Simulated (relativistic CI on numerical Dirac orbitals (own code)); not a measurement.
# Energy levels of Rn LXXXV

These numbers are calculated, not measured: Dirac-Coulomb-Breit CI, KLI orbitals optimised for each configuration, model QED (radiative potential, 1s self-energy scaled to tabulated hydrogen-like ionisation energies), unscaled Slater integrals (own radial code, finite nucleus).

Configurations in the expansion: 1s2, 1s 2s, 1s 2p, 1s 3s, 1s 3p, 1s 3d, 1s 4s, 1s 4p, 1s 4d, 1s 4f, 1s 5s, 1s 5p, 1s 5d, 1s 5f, 1s 5g, 1s 6s, 1s 6p, 1s 6d, 2s2. Levels of other configurations are missing.

```tsv
No.	Configuration	Term	J	E (Ry)	%	Lifetime (s)	jj configuration (%)
1	1s2	1S	0	0.00	100		closed (100)
2	1s 2s	3S	1	6049.64	100	1.79e-14	1s 2s (100)
3	1s 2p	3P°	1	6059.81	67	4.38e-17	1s 2p1/2 (100)
4	1s 2s	1S	0	6065.46	100		1s 2s (100)
5	1s 2p	3P°	0	6065.75	100		1s 2p1/2 (100)
6	1s 2p	3P°	2	6292.11	100	6.32e-15	1s 2p3/2 (100)
7	1s 2p	1P°	1	6296.49	67	2.52e-17	1s 2p3/2 (100)
8	1s 3s	3S	1	7243.98	100	1.38e-15	1s 3s (100)
9	1s 3p	3P°	1	7246.61	67	1.45e-16	1s 3p1/2 (100)
10	1s 3p	3P°	0	7248.14	100	6.28e-16	1s 3p1/2 (100)
11	1s 3s	1S	0	7248.18	100	1.46e-15	1s 3s (100)
12	1s 3p	3P°	2	7315.87	100	1.01e-15	1s 3p3/2 (100)
13	1s 3d	3D	2	7316.55	60	2.47e-16	1s 3d3/2 (100)
14	1s 3d	3D	1	7317.04	100	2.58e-16	1s 3d3/2 (100)
15	1s 3p	1P°	1	7317.23	67	8.13e-17	1s 3p3/2 (100)
16	1s 3d	3D	3	7335.02	100	2.98e-16	1s 3d5/2 (100)
17	1s 3d	1D	2	7335.35	60	2.83e-16	1s 3d5/2 (100)
18	1s 4s	3S	1	7650.48	100	2.12e-15	1s 4s (100)
19	1s 4p	3P°	1	7651.53	67	3.41e-16	1s 4p1/2 (100)
20	1s 4p	3P°	0	7652.13	100	1.10e-15	1s 4p1/2 (100)
21	1s 4s	1S	0	7652.17	100	2.20e-15	1s 4s (100)
22	1s 4p	3P°	2	7680.44	100	1.65e-15	1s 4p3/2 (100)
23	1s 4d	3D	2	7680.73	60	5.58e-16	1s 4d3/2 (100)
24	1s 4d	3D	1	7680.94	100	5.87e-16	1s 4d3/2 (100)
25	1s 4p	1P°	1	7681.01	67	1.89e-16	1s 4p3/2 (100)
26	1s 4d	3D	3	7688.58	100	6.88e-16	1s 4d5/2 (100)
27	1s 4f	3F°	3	7688.60	57	1.29e-15	1s 4f5/2 (100)
28	1s 4f	3F°	2	7688.69	100	1.29e-15	1s 4f5/2 (100)
29	1s 4d	1D	2	7688.73	60	6.42e-16	1s 4d5/2 (100)
30	1s 4f	3F°	4	7692.35	100	1.35e-15	1s 4f7/2 (100)
31	1s 4f	1F°	3	7692.41	57	1.35e-15	1s 4f7/2 (100)
32	1s 5s	3S	1	7834.14	100	3.46e-15	1s 5s (100)
33	1s 5p	3P°	1	7834.66	67	6.64e-16	1s 5p1/2 (100)
34	1s 5p	3P°	0	7834.96	100	1.89e-15	1s 5p1/2 (100)
35	1s 5s	1S	0	7834.98	100	3.53e-15	1s 5s (100)
36	1s 5p	3P°	2	7849.31	100	2.74e-15	1s 5p3/2 (100)
37	1s 5d	3D	2	7849.46	60	1.06e-15	1s 5d3/2 (100)
38	1s 5d	3D	1	7849.56	100	1.12e-15	1s 5d3/2 (100)
39	1s 5p	1P°	1	7849.60	67	3.65e-16	1s 5p3/2 (100)
40	1s 5d	3D	3	7853.48	100	1.32e-15	1s 5d5/2 (100)
41	1s 5f	3F°	3	7853.49	57	2.45e-15	1s 5f5/2 (100)
42	1s 5f	3F°	2	7853.53	100	2.45e-15	1s 5f5/2 (100)
43	1s 5d	1D	2	7853.56	60	1.22e-15	1s 5d5/2 (100)
44	1s 5g	3G	4	7855.42	55	4.32e-15	1s 5g7/2 (100)
45	1s 5f	3F°	4	7855.42	100	2.58e-15	1s 5f7/2 (100)
46	1s 5g	3G	3	7855.44	100	4.33e-15	1s 5g7/2 (100)
47	1s 5f	1F°	3	7855.45	57	2.58e-15	1s 5f7/2 (100)
48	1s 5g	3G	5	7856.55	100	4.42e-15	1s 5g9/2 (100)
49	1s 5g	1G	4	7856.57	55	4.42e-15	1s 5g9/2 (100)
50	1s 6s	3S	1	7932.12	100	5.45e-15	1s 6s (100)
51	1s 6p	3P°	1	7932.41	67	1.14e-15	1s 6p1/2 (100)
52	1s 6p	3P°	0	7932.58	100	3.05e-15	1s 6p1/2 (100)
53	1s 6s	1S	0	7932.60	100	5.51e-15	1s 6s (100)
54	1s 6p	3P°	2	7940.81	100	4.36e-15	1s 6p3/2 (100)
55	1s 6d	3D	2	7940.90	60	1.81e-15	1s 6d3/2 (100)
56	1s 6d	3D	1	7940.96	100	1.91e-15	1s 6d3/2 (100)
57	1s 6p	1P°	1	7940.98	67	6.28e-16	1s 6p3/2 (100)
58	1s 6d	3D	3	7943.23	100	2.25e-15	1s 6d5/2 (100)
59	1s 6d	1D	2	7943.27	60	2.09e-15	1s 6d5/2 (100)
```

Energies count from the lowest computed level; ° marks odd parity; lifetimes are radiative, by E1, M1, E2, M2 decay to levels of this space only; some are left blank where a channel outside the calculation adds to the decay or the decay crosses a small, uncertain gap. Filled j subshells are mostly left out of the jj labels.

The mean weight of the leading LS term, summed over parents, in these 59 levels is 85 %, and that of the leading jj configuration (from the same eigenvectors) 100 %, so jj coupling describes them better and the LS labels are nominal.

At this charge energies of transitions that change n are usually good to better than 1 %, and those within a shell (Δn = 0) to a few per cent.

LS names give the leading component of a level, which can be under half, so a name can repeat, a term be missing and a line seem to break the LS rules.

A run of the calculation behind this took 2.4 s (wall time) on one thread (processor not recorded).
